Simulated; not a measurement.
Values are calculated unless marked as measured or tabulated.
Polarisability of the arsenic ion As5+, [Ar] 3d10, at imaginary frequency. Code: a radial shooting solver on a logarithmic mesh with Libxc functionals. Model: non-relativistic Kohn-Sham, LDA (Slater exchange, VWN5 correlation), spin-polarised, spherical densities, point nucleus. Response by self-consistent Sternheimer equations with the Hartree and adiabatic LDA kernel.

w (hartree)  alpha1(iw) (bohr^3)  alpha2(iw) (bohr^5)
0.00266                   0.5498               0.6376
0.0143                    0.5497               0.6376
0.0360                    0.5497               0.6375
0.0697                    0.5495               0.6370
0.118                     0.5489               0.6358
0.186                     0.5477               0.6332
0.280                     0.5452               0.6277
0.413                     0.5401               0.6168
0.605                     0.5298               0.5959
0.892                     0.5093               0.5582
1.35                      0.4703               0.4962
2.12                      0.4013               0.4066
3.59                      0.2946               0.2916
6.94                      0.1600               0.1592
17.5                     0.04578              0.04454

Static values: alpha1 = 0.5498 bohr^3 (0.08147 angstrom^3; uncoupled 0.6520), alpha2 = 0.6376 bohr^5, alpha3 = 1.086 bohr^7. C6 = 0.9134, C8 = 4.780, triple-dipole C9 = 0.3482 atomic units. One-pole (London) frequency 4 C6 / (3 alpha1^2) = 4.030 hartree, against 3.978 for minus the highest occupied eigenvalue. The dipole shielding factor is 0.849, as the force sum rule N/Z = 0.848 demands.

Timing: the run behind this took 0.94 s of wall time on one thread (processor not recorded).
